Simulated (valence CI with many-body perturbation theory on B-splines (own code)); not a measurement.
## E1 transitions of Md⁶⁹⁺

Level of theory: relativistic CI+MBPT: four valence electrons over a frozen Dirac-Fock core [Ar] 3d10, a basis of 11 s, 11 p, 10 d, 8 f, 5 g, 2 h functions for each j, with the one-electron correlation potential Σ1 (screened to all orders), the two-electron term Σ2, the three-electron term Σ3, Breit, model QED; selected single and double excitations, second order for the rest, scaled by the run's own slope (own B-spline code, finite nucleus).

The last digits are not significant, and no measured levels were compared; by estimate large intervals hold to a few tenths of a per cent, small ones and those within an open d or f shell to about a per cent. Among the levels kept, up to 610 cm⁻¹ of a level comes from second order outside the variational space, and about a tenth of that is noise between levels of different J, which matters for small intervals.

Lines 101 to 150 of 565 in falling wavelength, among levels below 1986.2 eV, chosen from the strongest by gf and those to the six lowest levels. Wavelengths and rates use the calculated energies. Electric multipoles are in the length gauge, E1 and E2 with the static RPA response of the core. Weak lines are less certain than strong ones. Lines between different terms over intervals too small for the method are left out, as are lines whose strength nearly cancels. Where a level lies close to another of its J and parity, the split of strength between their lines is uncertain. The highest levels of a list are the least certain.

Levels are named by their leading jj configuration (3d3/2^4 stands for four electrons in 3d with j = 3/2), which in mixed levels can hold well under half, so a name can repeat and another be missing. Letters in brackets count levels of one name in rising energy.

```
λ vac (nm)                           Upper                           Lower   A (s⁻¹)  log gf  Branch %
     4.117  (4s 4p1/2 4p3/2 4f7/2) J=4 [c]  (4s 4p1/2 4p3/2 4d5/2) J=4 [b]  1.03e+11   -0.63       6.9
     4.115  (4s 4p1/2 4p3/2 4f7/2) J=5 [b]  (4s 4p1/2 4p3/2 4d5/2) J=4 [b]  1.68e+11   -0.33      22.5
     4.113          (4s 4p1/2^2 4f7/2) J=3          (4s 4p1/2^2 4d5/2) J=2  4.74e+11   -0.08      76.3
     4.112  (4s 4p1/2 4p3/2 4f5/2) J=3 [d]  (4s 4p1/2 4p3/2 4d5/2) J=2 [b]  8.35e+10   -0.83       1.0
     4.112  (4s 4p1/2 4p3/2 4f7/2) J=2 [c]  (4s 4p1/2 4p3/2 4d5/2) J=1 [c]  2.17e+11   -0.56       3.2
     4.110  (4s 4p1/2 4p3/2 4f7/2) J=4 [b]  (4s 4p1/2 4p3/2 4d5/2) J=3 [a]  1.14e+11   -0.58       2.1
     4.104  (4s 4p1/2 4p3/2 4f7/2) J=2 [a]  (4s 4p1/2 4p3/2 4d5/2) J=1 [a]  3.19e+11   -0.39      11.2
     4.087  (4s 4p1/2 4p3/2 4f7/2) J=3 [b]  (4s 4p1/2 4p3/2 4d5/2) J=2 [b]  1.97e+11   -0.46       4.6
     4.085  (4s 4p1/2 4p3/2 4f7/2) J=3 [d]  (4s 4p1/2 4p3/2 4d5/2) J=2 [c]  2.28e+11   -0.40       2.3
     4.080          (4s 4p1/2^2 4d5/2) J=2          (4s^2 4p1/2 4d3/2) J=2  1.87e+09   -2.63       0.1
     4.066          (4s^2 4p1/2 4f7/2) J=4          (4s^2 4p1/2 4d5/2) J=3  4.79e+11    0.03      99.9
     4.063  (4s 4p1/2 4p3/2 4f7/2) J=4 [c]  (4s 4p1/2 4p3/2 4d5/2) J=3 [b]  2.08e+11   -0.33      13.9
     4.048          (4s^2 4p1/2 4f7/2) J=3          (4s^2 4p1/2 4d5/2) J=2  5.73e+11   -0.01      92.4
     4.044          (4s^2 4d3/2 4f7/2) J=3          (4s^2 4d3/2 4d5/2) J=2  3.19e+11   -0.26       2.0
     4.043  (4s 4p1/2 4p3/2 4f7/2) J=3 [a]  (4s 4p1/2 4p3/2 4d5/2) J=2 [a]  3.68e+11   -0.20      16.2
     4.024          (4s 4p1/2^2 4f7/2) J=4          (4s 4p1/2^2 4d5/2) J=3  4.38e+11   -0.02      80.2
     4.020  (4s 4p1/2 4p3/2 4f7/2) J=4 [d]  (4s 4p1/2 4p3/2 4d5/2) J=4 [c]  6.84e+10   -0.83       1.1
     4.015  (4s 4p1/2 4p3/2 4f7/2) J=5 [c]  (4s 4p1/2 4p3/2 4d5/2) J=4 [c]  2.82e+11   -0.13       4.2
     4.008  (4s 4p1/2 4p3/2 4f7/2) J=3 [b]  (4s 4p1/2 4p3/2 4d5/2) J=3 [b]  1.57e+11   -0.58       3.6
     4.007          (4s^2 4p3/2 4f7/2) J=3          (4s^2 4p3/2 4d5/2) J=2  5.04e+11   -0.07      77.8
     4.006  (4s 4p1/2 4p3/2 4f7/2) J=2 [b]  (4s 4p1/2 4p3/2 4d5/2) J=2 [b]  2.83e+11   -0.47      17.3
     4.003          (4s^2 4d3/2 4f7/2) J=4          (4s^2 4d3/2 4d5/2) J=3  3.48e+11   -0.12       2.3
     3.984  (4s 4p1/2 4p3/2 4f7/2) J=4 [d]  (4s 4p1/2 4p3/2 4d5/2) J=3 [c]  8.76e+10   -0.73       1.4
     3.973  (4s 4p1/2 4p3/2 4f7/2) J=3 [c]  (4s 4p1/2 4p3/2 4d5/2) J=3 [c]  1.19e+11   -0.70       1.5
     3.957  (4s 4p1/2 4p3/2 4f7/2) J=4 [e]  (4s 4p1/2 4p3/2 4d5/2) J=3 [c]  4.71e+11    0.00       4.5
     3.955          (4s^2 4d3/2 4f7/2) J=5          (4s^2 4d3/2 4d5/2) J=4  3.78e+11   -0.01       2.9
     3.938          (4s^2 4d3/2 4f7/2) J=3          (4s^2 4d3/2 4d5/2) J=3  1.22e+11   -0.70       0.8
     3.915      (4s 4p1/2 4p3/2 4f7/2) J=6      (4s 4p1/2 4p3/2 4d5/2) J=5  5.12e+11    0.18      91.4
     3.899  (4s 4p1/2 4p3/2 4f7/2) J=4 [d]  (4s 4p1/2 4p3/2 4d5/2) J=4 [b]  7.58e+10   -0.81       1.2
     3.899          (4s^2 4p3/2 4f7/2) J=5          (4s^2 4p3/2 4d5/2) J=4  6.93e+11    0.24      99.8
     3.894  (4s 4p1/2 4p3/2 4f7/2) J=5 [c]  (4s 4p1/2 4p3/2 4d5/2) J=4 [b]  2.51e+11   -0.20       3.7
     3.890  (4s 4p1/2 4p3/2 4f7/2) J=2 [a]  (4s 4p1/2 4p3/2 4d5/2) J=2 [a]  1.72e+11   -0.71       6.0
     3.887  (4s 4p1/2 4p3/2 4f7/2) J=5 [a]  (4s 4p1/2 4p3/2 4d5/2) J=4 [a]  6.17e+11    0.19      79.4
     3.872          (4s^2 4p3/2 4f7/2) J=4          (4s^2 4p3/2 4d5/2) J=4  1.76e+11   -0.45      11.9
     3.861  (4s 4p1/2 4p3/2 4f7/2) J=5 [b]      (4s 4p1/2 4p3/2 4d5/2) J=5  1.91e+11   -0.33      25.7
     3.856          (4s^2 4p3/2 4f7/2) J=2          (4s^2 4p3/2 4d5/2) J=2  2.77e+11   -0.51      34.0
     3.826  (4s 4p1/2 4p3/2 4f7/2) J=4 [e]  (4s 4p1/2 4p3/2 4d5/2) J=3 [b]  1.02e+11   -0.70       1.0
     3.822  (4s 4p1/2 4p3/2 4f5/2) J=4 [c]  (4s 4p1/2 4p3/2 4d5/2) J=4 [a]  7.96e+10   -0.80       1.8
     3.789  (4s 4p1/2 4p3/2 4f7/2) J=4 [b]  (4s 4p1/2 4p3/2 4d5/2) J=4 [a]  7.19e+10   -0.86       1.3
     3.675      (4s 4p1/2 4d5/2^2) J=2 [a]  (4s 4p1/2 4p3/2 4d5/2) J=1 [c]  1.54e+11   -0.81       5.3
     3.617  (4s 4p1/2 4d3/2 4d5/2) J=4 [b]  (4s 4p1/2 4p3/2 4d3/2) J=3 [c]  9.19e+10   -0.79       5.2
     3.599              (4s^2 4p3/2^2) J=0          (4s 4p1/2^2 4p3/2) J=1  1.87e+09   -3.44      52.6
     3.595  (4s 4p1/2 4d3/2 4d5/2) J=3 [d]  (4s 4p1/2 4p3/2 4d3/2) J=2 [d]  1.31e+11   -0.75       0.9
     3.591      (4s 4p1/2 4d5/2^2) J=4 [a]  (4s 4p1/2 4p3/2 4d5/2) J=3 [c]  4.08e+11   -0.15      12.2
     3.584      (4s 4p1/2 4d5/2^2) J=3 [a]  (4s 4p1/2 4p3/2 4d5/2) J=2 [c]  4.68e+11   -0.20      13.9
     3.582  (4s 4p1/2 4d3/2 4d5/2) J=3 [b]  (4s 4p1/2 4p3/2 4d3/2) J=3 [c]  1.05e+11   -0.85       4.8
     3.576      (4s 4p1/2 4d5/2^2) J=2 [a]  (4s 4p1/2 4p3/2 4d5/2) J=1 [b]  2.67e+11   -0.59       9.1
     3.566  (4s 4p1/2 4p3/2 4f5/2) J=3 [a]  (4s 4p1/2 4p3/2 4d3/2) J=3 [c]  1.43e+11   -0.72       6.6
     3.566  (4s 4p1/2 4d3/2 4d5/2) J=4 [b]  (4s 4p1/2 4p3/2 4d3/2) J=3 [b]  1.57e+11   -0.57       8.9
     3.564  (4s 4p1/2 4p3/2 4d5/2) J=2 [b]      (4s 4p1/2 4p3/2^2) J=2 [b]  3.95e+11   -0.42       7.1
```

(1) How does gf follow from A for the line at 3.591 nm?

Answers

(1) gf = 1.4992 × (2J+1)_upper × A / σ², with σ = 2785045 cm⁻¹ and 2J+1 = 9: gf = 0.709.

Cost: the run behind this took 69 s of wall time on one thread of AMD EPYC 9R45 (Zen 5). The host was shared, so the time is rough.
